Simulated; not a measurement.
Trial structure: O4Si4, start arrangement: planar ring, atoms in the order Si-O-Si-O-Si-O-Si-O.

```xyz
8

Si     2.3983     0.0000     0.0000
O      1.6959     1.6959     0.0000
Si     0.0000     2.3983     0.0000
O     -1.6959     1.6959     0.0000
Si    -2.3983     0.0000     0.0000
O     -1.6959    -1.6959     0.0000
Si     0.0000    -2.3983     0.0000
O      1.6959    -1.6959     0.0000
```
Charge 0, spin multiplicity 1.

Calculation: PBE0/def2-SVP, restricted as run.

After 7 energy evaluations the energy has fallen by 479.5 kJ/mol and the network of the start is kept, and the end is planar, 8 bonds (4 O with 2 neighbours, 4 Si with 2 neighbours). The end point (D4h): first-order saddle, 51i cm⁻¹. The lowest imaginary mode moves mainly Si1, Si3, Si7, Si5. The symmetry of the start probably held the run here.
Pushed off the saddle, the structure relaxes by a further 9.41 kJ/mol and now the bonds are those of the previous point: three-dimensional, 8 bonds (4 O with 2 neighbours, 4 Si with 2 neighbours) (now against before: another conformation or arrangement). The end point (D2d): minimum.

Final geometry:
Bond lengths (Å): Si1–O2 1.679, Si1–O8 1.679, O2–Si3 1.679, Si3–O4 1.679, O4–Si5 1.679, Si5–O6 1.679, O6–Si7 1.679, Si7–O8 1.679; angles (°): O2–Si1–O8 101.8, Si1–O2–Si3 159.4, O2–Si3–O4 101.8, Si3–O4–Si5 159.4, O4–Si5–O6 101.8, Si5–O6–Si7 159.4, O6–Si7–O8 101.8, Si1–O8–Si7 159.4.

The multiplicity was held at 1; other spin states were not compared, and one may lie lower. Bonds are judged by distance (1.2 times the sum of covalent radii, 1.32 for bridging hydrogen, 1.5 where pieces are held stiffly; atoms across a flat four-ring of two O, N, S or halogen bridges, and doubly bridged s-block atoms, are not joined).
